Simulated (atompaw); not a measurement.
# An all-electron radial function and its pseudo partner (No)

Columns: radius, all-electron u(r) and pseudo u(r) of the 5f shell (level -8.04 eV) of nobelium in the configuration [Xe] 4f14 5d10 5f14 6s2 6p6 6d0 7s1 7p1; LDA (PW92), scalar-relativistic, PAW (atompaw) scheme, atompaw 4.2.0.5.

```csv
r (bohr),all-electron,pseudo
0.115,-0.3530,0.0008
0.231,-0.5234,0.0127
0.346,-0.0520,0.0569
0.462,0.4981,0.1540
0.577,0.8590,0.3043
0.692,1.0243,0.4866
0.808,1.0554,0.6626
0.923,1.0110,0.7875
1.038,0.9313,0.8379
1.154,0.8384,0.8149
1.269,0.7461,0.7445
1.385,0.6589,0.6591
1.500,0.5806,0.5806
1.615,0.5109,0.5109
1.731,0.4491,0.4491
1.846,0.3955,0.3955
1.962,0.3484,0.3484
2.077,0.3077,0.3077
2.192,0.2721,0.2721
2.308,0.2408,0.2408
2.423,0.2137,0.2137
2.538,0.1899,0.1899
2.654,0.1689,0.1689
2.769,0.1506,0.1506
2.885,0.1343,0.1343
3.000,0.1201,0.1201
```

Problem. How many radial nodes do the two functions have?

Solution. The all-electron 5f function has n − l − 1 = 1; the pseudo-wave has 0, since the states of the same l below it are removed with the core.

Problem. At about which radius was the pseudo-wave matched?

Solution. 1.45 bohr, where the columns begin to agree (steps of 0.12 bohr).

Problem. Is the pseudo-wave norm-conserving?

Solution. No, it belongs to a PAW set: the norm inside the radius is not constrained, and the difference is carried by the augmentation charge.

The atompaw run behind this needed 20 s on one thread (processor not recorded).
